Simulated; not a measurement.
Correlation energies from several functionals, in hartree. Species: Ba+ [Xe] 6s1; Si13+ 1s1; Ar3+ [Ne] 3s2 3p3; Mo [Kr] 4d5 5s1. Method: non-relativistic Kohn-Sham, r2SCAN, spin-polarised, spherical densities, point nucleus; meta-GGA in the generalised Kohn-Sham scheme; computed with a radial shooting solver on a logarithmic mesh with Libxc functionals. Every spin shell is full or empty, so the densities are truly spherical. Functionals are evaluated on that one density, not self-consistently.

| functional | Ba+ | Si13+ | Ar3+ | Mo |
|---|---|---|---|---|
| PW92 | -5.3192 | -0.054556 | -1.2301 | -3.8160 |
| VWN5 | -5.3419 | -0.054474 | -1.2365 | -3.8336 |
| PZ | -5.3199 | -0.055103 | -1.2235 | -3.8086 |
| LYP | -2.8065 | 0 | -0.62007 | -1.9999 |
| P86 | -3.3921 | -0.013441 | -0.64663 | -2.3643 |
| PW91 | -3.2266 | -0.0097209 | -0.62686 | -2.2572 |
| OP (B88) | -2.7261 | 0 | -0.59378 | -1.9306 |
| revTPSS | -3.0220 | 0 | -0.58494 | -2.1075 |
| SCAN | -2.9840 | 0 | -0.56364 | -2.0859 |
| r2SCAN | -3.0025 | 0 | -0.56920 | -2.1029 |

Cost: 4 timed runs behind this needed 0.04 to 0.19 s of wall time each, on one thread (processor not recorded).
